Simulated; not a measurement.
All-electron atom: Mo2+ in [Kr] 4d4 (the NIST ground configuration). All-electron calculation, scalar-relativistic Kohn-Sham, BLYP, spin-unpolarised, spherical densities, finite nucleus; Fermi nuclear charge, rms radius 4.4091 fm. Program: a radial shooting solver on a logarithmic mesh with Libxc functionals.

Unscreened Slater integrals over Kohn-Sham orbitals (cm^-1). Empty in this configuration: 5s.

| integral | value |
|---|---|
| F0(4d,4d) | 114750 |
| F2(4d,4d) | 56974 |
| F4(4d,4d) | 36982 |
| F0(4d,4p) | 132390 |
| F2(4d,4p) | 63375 |
| G1(4d,4p) | 78132 |
| G3(4d,4p) | 47417 |
| F0(4d,4s) | 136770 |
| G2(4d,4s) | 55192 |
| F0(4d,3d) | 156830 |
| F2(4d,3d) | 26625 |
| F4(4d,3d) | 11257 |
| G0(4d,3d) | 8448.6 |
| G2(4d,3d) | 9449.3 |
| G4(4d,3d) | 7095.9 |
| F0(4d,5s) | 79281 |
| G2(4d,5s) | 17573 |
| F0(4p,4p) | 161150 |
| F2(4p,4p) | 84592 |
| F0(4p,4s) | 169300 |
| G1(4p,4s) | 114560 |
| F0(4p,3d) | 209200 |
| F2(4p,3d) | 47980 |
| G1(4p,3d) | 15374 |
| G3(4p,3d) | 14826 |
| F0(4p,5s) | 83654 |
| G1(4p,5s) | 6309.7 |
| F0(4s,4s) | 178990 |
| F0(4s,3d) | 228300 |
| G2(4s,3d) | 18728 |
| F0(4s,5s) | 84637 |
| G0(4s,5s) | 4045.9 |
| F0(3d,3d) | 481460 |
| F2(3d,3d) | 237000 |
| F4(3d,3d) | 150540 |
| F0(3d,5s) | 90329 |
| G2(3d,5s) | 2160.3 |
| F0(5s,5s) | 67152 |

Derived for the open shells (J is the average intra-shell exchange parameter used in DFT+U). 4d: Racah B = F2/49 - 5 F4/441 = 743.4 cm^-1, C = 35 F4/441 = 2935 cm^-1, C/B = 3.95, F4/F2 = 0.649, J = (F2 + F4)/14 = 6711 cm^-1.

Run time: the run behind this took 0.15 s on one thread of Arm Neoverse N1. The host was shared, so the time is rough.
